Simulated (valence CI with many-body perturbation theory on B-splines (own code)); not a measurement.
# Db XXXV: key properties

Calculated by configuration interaction combined with many-body perturbation theory (CI+MBPT): three valence electrons over a frozen Dirac-Fock core [Xe] 4f14, a basis of 7 s, 7 p, 8 d, 6 f, 4 g, 1 h functions for each j, with the one-electron correlation potential Σ1, the two-electron term Σ2, the three-electron term Σ3, Breit, model QED; selected CI, second order for the rest, scaled by the run's own slope (own B-spline code, finite nucleus).

The last digits are not significant, and no measured levels were compared; by estimate large intervals hold to a few tenths of a per cent, small ones and those within an open d or f shell to about a per cent. The list stops below the first excitations out of the core.

Levels are named by their leading jj configuration (3d3/2^4 stands for four electrons in 3d with j = 3/2), which in mixed levels can hold well under half, so a name can repeat and another be missing.

Rates and lifetimes use the calculated energies. Strong lines usually hold to 10 to 20 %, long lifetimes can be off by a factor of two.

Question: What is the ground level?

Answer: (5d3/2^3) J=3/2, composition 42 % 5d³ ⁴F + 41 % 5d³ ²D + 12 % 5d³ ²P, g = 0.743.

Question: What is the ionisation energy?

Answer: 1128.3 eV; NIST lists 1126 ± 5 eV (theoretical).

Question: How well does LS coupling describe the low levels?

Answer: Among the lowest 19 levels the leading LS term, summed over configurations, holds 57 % on average. For single configurations the figures are 57 % in LS and 99 % in jj coupling. Terms mix most in the J = 3/2 level at 208580 cm⁻¹, where the leading one holds 38 %.

Question: Name the longest-lived excited levels whose lifetime is computed, and their main decay.

Answer: (5d3/2^2 5d5/2) J=9/2 at 221400 cm⁻¹ lives 8350 s, mostly by E2 to (5d3/2^2 5d5/2) J=5/2.

Run time: the calculation behind this took 53 s on one thread of Intel Xeon at 2.3 GHz. The host was shared, so the time is rough.
